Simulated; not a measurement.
O, configuration 1s1.75 2s2 2p4 3s0.25 (fractional occupations, a model configuration).

Calculated with a radial shooting solver on a logarithmic mesh with Libxc functionals: scalar-relativistic Kohn-Sham, PBE, spin-polarised, spherical densities, finite nucleus; open shells are filled with parallel spins first; Fermi nuclear charge, rms radius 2.6991 fm.

Energy parts (eV):
total: -1912.333
kinetic: 1909.552
electron-nucleus: -4544.735
Hartree: 936.768
exchange-correlation: -213.918

Orbitals (lengths in bohr, moments of r in powers of bohr):
orbital	occ.	eigenvalue (eV)	<r^2>
1s up	1	-536.1497	0.05259
1s down	0.75	-528.7817	0.05278
2s up	1	-28.5085	1.450
2s down	1	-24.8918	1.547
2p up	3	-13.4043	1.728
2p down	1	-9.9198	2.037
3s up	0.25	-1.1934	47.68

The highest occupied level is 3s up at -1.193 eV. The density falls to 0.001 e/bohr^3 at r = 3.23 bohr. Spin moment in Bohr magnetons: 2.5. The spin density at the nucleus is 39.90 e/bohr^3 (1s 39.29, 2s 0.55, 3s 0.06).

Timing: the calculation behind this took 0.12 s (wall time) on one thread (processor not recorded).
